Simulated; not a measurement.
# Ligand exchange: BH2(CH3) + GeH2(GeH3)(OH) → BH2(OH) + GeH2(CH3)(GeH3)

Species: BH2(CH3), singlet; GeH2(GeH3)(OH), singlet; BH2(OH), singlet; GeH2(CH3)(GeH3), singlet. The partners trade CH3 for OH: B–CH3 and Ge–OH bonds give way to B–OH and Ge–CH3.

Shapes, held fixed at every level: PBE0-D4/def2-TZVP. Flexible molecules stand in one conformer, not always the lowest. Programs: an electronic-structure code. The zero-point and thermal change to 298 K, harmonic and unscaled (PBE0-D4/def2-TZVP), is +6.0 kJ/mol.

Task: Estimate ΔH(298 K) of this reaction.

Result: The highest level, CCSD(T)/def2-TZVPP, gives ΔH(298 K) = -108.6 kJ/mol; the levels span -123.8 to -102.9. The column of differences is taken from that level and isn't an error. No measured value is set beside it here. Relativity is left out for Ge. Outer-core shells of Ge are correlated, in sets that cover them unevenly. Core time is wall time times threads, on shared x86 and Arm servers, and rough.

| level | kind | ΔH(298 K) (kJ/mol) | less CCSD(T)/def2-TZVPP | core time (sum over the molecules) |
| --- | --- | --- | --- | --- |
| SPW92/def2-TZVPP | LDA | -112.5 | -3.9 | 16 s |
| B3LYP-D4/def2-TZVPP | global hybrid | -103.6 | +5.0 | 45 s |
| BHLYP-D4/def2-TZVPP | global hybrid | -102.9 | +5.7 | 32 s |
| r2SCAN0-D4/def2-TZVPP | global hybrid | -104.3 | +4.3 | 50 s |
| wB97M-V/def2-TZVPP | range-separated hybrid | -104.8 | +3.8 | 1.9 min |
| B2PLYP/def2-TZVPP | double hybrid | -103.9 | +4.7 | 50 s |
| CCSD(T)/def2-SVP | coupled cluster or CI | -123.8 | -15.2 | 70 s |
| CCSD(T)/def2-TZVPP | coupled cluster or CI | -108.6 | 0.0 | 23 min |

Cost: 36 timed runs behind this (inputs of 5 to 11 atoms) needed 0.3 s to 3.4 min of wall time each (median 3.8 s), on 2 to 4 threads (processor not recorded). Among them: BHLYP-D4/def2-TZVPP single point (4 runs), 0.66 to 3.8 s each; r2SCAN0-D4/def2-TZVPP single point (4 runs), 1.3 to 6 s each; wB97M-V/def2-TZVPP single point (4 runs), 2.7 to 14 s each; PBE0-D4/def2-TZVP vibrational analysis (4 runs), 13 s to 2.5 min each. This isn't a like-for-like benchmark. The program was a development build.
